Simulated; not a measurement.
Reactions of AlFH₄OSi, SMILES `[OH][Al]([F])[SiH3]`.

Program: an electronic-structure code. Geometries: PBE0-D4/def2-TZVP. ΔE: electronic, gas phase. CCSD(T)/CBS adds triple-zeta CCSD(T) − MP2 to the extrapolated MP2 energy (def2 sets, frozen cores). This one scheme is used for every species, atoms too. Functionals use def2-TZVPP. B3LYP here is the variant with VWN-RPA as its local correlation; programs differ in this. No spin–orbit coupling; open shells (•) take unrestricted orbitals. Spin–orbit coupling would lower the free atoms: a little for Al, F, O, Si. Each species was taken in one conformer, which may not be the lowest.

| reaction | CCSD(T)/CBS(def2) (kJ/mol) |
| --- | --- |
| `[OH][Al]([F])[SiH3]` + HCl → `[OH][Al]([SiH3])[Cl]` + H–F | 19 |
| `[OH][Al]([F])[SiH3]` + CH₃SH → `C[S][Al]([OH])[SiH3]` + H–F | 78 |
| `[OH][Al]([F])[SiH3]` + H₂O → `[OH][Al]([OH])[SiH3]` + H–F | ? |
| `[OH][Al]([F])[SiH3]` + HCl → `[F][Al]([SiH3])[Cl]` + H₂O | -25 |
| `[OH][Al]([F])[SiH3]` + `BO` → `B[O][Al]([OH])[F]` + SiH₄ | -117 |
| `[OH][Al]([F])[SiH3]` + HCl → `[OH][Al]([F])[Cl]` + SiH₄ | ? |
| `[OH][Al]([F])[SiH3]` → Al• + F• + 4 H• + O• + Si• | 2741 |
| `[OH][Al]([F])[SiH3]` + H₂ → `[OH][AlH][SiH3]` + H–F | 176 |
| `[OH][Al]([F])[SiH3]` + H₂S → `[F][Al]([SiH3])[SH]` + H₂O | ? |
| `[OH][Al]([F])[SiH3]` + CH₃OH → `C[O][Al]([OH])[SiH3]` + H–F | 52 |

Task: Fill in the missing values. (An estimate is asked.)

Result: the program gave: `[OH][Al]([F])[SiH3]` + H₂O → `[OH][Al]([OH])[SiH3]` + H–F: +52.6 kJ/mol; `[OH][Al]([F])[SiH3]` + HCl → `[OH][Al]([F])[Cl]` + SiH₄: -145.7 kJ/mol; `[OH][Al]([F])[SiH3]` + H₂S → `[F][Al]([SiH3])[SH]` + H₂O: +23.7 kJ/mol.

Largest T1 diagnostic: 0.018, for Al•.

Wall times of runs on species here (2 to 12 atoms): PBE0-D4/def2-TZVPP single point (19 runs), 0.05 to 4.5 s each; PBE0-D4/def2-TZVP vibrational analysis (18 runs), 0.15 s to 2.3 min each. They ran on 2 to 4 threads of various AMD EPYC, Arm Neoverse and Intel Xeon processors (where recorded). Some hosts were shared, and the program was a development build.
